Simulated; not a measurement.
Neutral americium, 95 electrons, occupied as [Rn] 5f7 7s2.

Method: Dirac Kohn-Sham, BLYP, spin-unpolarised, spherical densities, finite nucleus; open shells fill j = l - 1/2 first; Fermi nuclear charge, rms radius 5.9048 fm; computed with a radial shooting solver on a logarithmic mesh with Libxc functionals.

Energy parts (eV):
total: -829879.67
kinetic: 1033029.08
electron-nucleus: -2157381.24
Hartree: 308337.76
exchange-correlation: -13865.27

Orbitals (lengths in bohr, moments of r in powers of bohr):
orbital  occ.  eigenvalue (eV)       <r^4>   <1/r>
1s1/2       2        -125086.2   1.652e-07   129.8
2s1/2       2        -23649.74  0.00002204   33.07
2p1/2       2        -22860.15  0.00001244   33.08
2p3/2       4        -18364.97  0.00002483   23.66
3s1/2       2        -6029.704   0.0007823   11.99
3p1/2       2        -5663.176   0.0006579   11.91
3p3/2       4        -4618.767    0.001087   9.417
3d3/2       4        -4033.480   0.0006822   9.321
3d5/2       6        -3825.394   0.0007862   8.835
4s1/2       2        -1562.904     0.01562   5.146
4p1/2       2        -1394.757     0.01574   5.040
4p3/2       4        -1118.047     0.02474   4.183
4d3/2       4        -849.3014     0.02546   4.007
4d5/2       6        -798.9428     0.02879   3.835
4f5/2       6        -445.1585     0.02901   3.581
4f7/2       8        -431.6745     0.03077   3.517
5s1/2       2        -349.8840      0.2707   2.307
5p1/2       2        -282.7462      0.3199   2.197
5p3/2       4        -214.6627      0.5093   1.874
5d3/2       4        -115.9289      0.8374   1.652
5d5/2       6        -105.8024      0.9629   1.585
6s1/2       2         -49.9644       6.798  0.9615
6p1/2       2         -30.5530       11.43  0.8472
6p3/2       4         -20.0298       22.35  0.7047
7s1/2       2          -3.7665       581.1  0.3067
5f5/2       6          -2.5489       16.97   1.016
5f7/2       1          -1.4161       26.42  0.9763

The highest occupied level is 5f7/2 at -1.416 eV. Summed over all electrons, <r^2> = 96.65 bohr^2, which gives a Langevin (diamagnetic) susceptibility term of -76.5 x 10^-6 cm^3/mol. The electron density at the nucleus is 7.885e+06 e/bohr^3. The density falls to 0.001 e/bohr^3 at r = 5.19 bohr. For comparison, the ionisation energy in NIST's Atomic Spectra Database is 5.974 eV (measured). In exact Kohn-Sham theory the highest level is minus the ionisation energy, but local and semilocal functionals leave it too shallow, through self-interaction and a potential that decays too fast; potentials with the right tail come closer.

Beside tabulated values, note that spin-unpolarised runs miss the spin-polarisation part of the exchange energy of open shells.

Timing: the run behind this needed 0.2 s (wall time) on one thread (processor not recorded).
